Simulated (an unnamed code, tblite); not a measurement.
Removing an electron: Hg(CN)2 (HgC2N2). The state is a singlet with charge 0. Geometry: B3LYP-D4/def2-SVP. The unnamed code, gas phase; energy differences of separate SCF runs; the oxidised species was run as a doublet alone.

```tsv
atom	x (Å)	y (Å)	z (Å)
Hg1	0.000	0.001	0.002
C2	-1.256	-1.534	0.434
N3	-1.976	-2.413	0.676
C4	1.256	1.535	-0.431
N5	1.976	2.411	-0.680
```

In the def2 sets Hg takes a core potential; there is no spin–orbit coupling. The xTB rows come from tblite.

```tsv
level	−HOMO (eV)	vertical IE (eV)	−LUMO (eV)	HOMO–LUMO gap (eV)
GFN1-xTB	12.81	15.81	7.98	4.83
GFN2-xTB	11.80	15.13	7.50	4.30
r2SCAN-D4/def2-TZVP	9.06	11.87	2.92	6.14
```

(1) Estimate the rows for PBE-D4/def2-TZVP, PBE0-D4/def2-TZVP.

## Answers

(1) 
```tsv
level	−HOMO (eV)	vertical IE (eV)	−LUMO (eV)	HOMO–LUMO gap (eV)
PBE-D4/def2-TZVP	8.73	11.71	3.13	5.60
PBE0-D4/def2-TZVP	10.11	12.17	2.36	7.75
```

Relaxing the oxidised species (B3LYP-D4/def2-SVP) changes its energy by -0.07 eV at PBE-D4/def2-TZVP, so the adiabatic ionisation energy to this nearest minimum is 11.64 eV. At PBE0-D4/def2-TZVP it is 12.15 eV.   Raw xTB energy differences between charge states are shifted by several eV; the methods need an empirical correction for them.

The unnamed code was a development build.
